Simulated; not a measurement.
Polarisabilities and homonuclear dispersion coefficients (atomic units). Calculated with a radial shooting solver on a logarithmic mesh with Libxc functionals: non-relativistic Kohn-Sham, LB94 model potential, spin-polarised, spherical densities, point nucleus; open shells are filled with parallel spins first. Response by self-consistent Sternheimer equations with the Hartree and adiabatic LDA kernel. "Uncoupled" leaves out the induced potential. Quadrupole and octupole values are given only where no p, d or f shell is open. The Sternheimer factor gamma scales a distant field gradient at the nucleus by 1 - gamma.

species  configuration  alpha1 (bohr^3)  alpha1, uncoupled  alpha2 (bohr^5)  alpha3 (bohr^7)     C6     C8  Sternheimer gamma  recommended alpha1
Ar                [Ar]            11.44              17.37            55.15            569.1  66.93   1733              -32.4    11.083 +/- 0.007
Ar+       [Ne] 3s2 3p5            7.083              11.13                -                -  32.11      -                  -                   -
Ar2+      [Ne] 3s2 3p4            4.895              7.925                -                -  17.27      -                  -                   -
Ar3+      [Ne] 3s2 3p3            3.642              5.999                -                -  9.977      -                  -                   -
Ar4+      [Ne] 3s2 3p2            2.847              4.790                -                -  6.006      -                  -                   -
Ar5+      [Ne] 3s2 3p1            2.315              3.928                -                -  3.726      -                  -                   -
Ar6+          [Ne] 3s2            1.964              3.277            1.715            2.408  2.406  14.21             -0.520                   -

Recommended values: Schwerdtfeger and Nagle, table of static dipole polarisabilities (2023 update), measured or computed.

Timing: 7 timed runs behind this took 0.33 to 3.4 s of wall time each (median 0.42 s), on one thread (processor not recorded).
